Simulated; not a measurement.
Values are calculated unless marked as measured or tabulated.
Species: Sn. Configuration: [Kr] 4d10 5s2 6s2 (not the ground configuration).

Level of theory: scalar-relativistic Kohn-Sham, PBE, spin-polarised, spherical densities, point nucleus (a radial shooting solver on a logarithmic mesh with Libxc functionals).

Energy parts (hartree):
total: -6176.87138
kinetic: 6449.28169
electron-nucleus: -14924.01767
Hartree: 2462.40541
exchange-correlation: -164.54082

Orbitals (lengths in bohr, moments of r in powers of bohr):
| orbital | occ. | eigenvalue (hartree) | <1/r> |
|---|---|---|---|
| 1s | 2 | -1066.532 | 53.09 |
| 2s | 2 | -161.2395 | 12.11 |
| 2p | 6 | -144.7705 | 11.65 |
| 3s | 2 | -31.33487 | 4.302 |
| 3p | 6 | -25.95337 | 4.095 |
| 3d | 10 | -17.67046 | 3.865 |
| 4s | 2 | -5.19333 | 1.695 |
| 4p | 6 | -3.56799 | 1.538 |
| 4d | 10 | -1.21928 | 1.221 |
| 5s | 2 | -0.60246 | 0.5739 |
| 6s | 2 | -0.09463 | 0.2027 |

The highest occupied level is 6s at -2.575 eV. The density falls to 0.001 e/bohr^3 at r = 5.95 bohr. Summed over all electrons, <r^2> = 119.4 bohr^2, which gives a Langevin (diamagnetic) susceptibility term of -94.6 x 10^-6 cm^3/mol.

Cost: the calculation behind this took 0.21 s of wall time on one thread (processor not recorded).
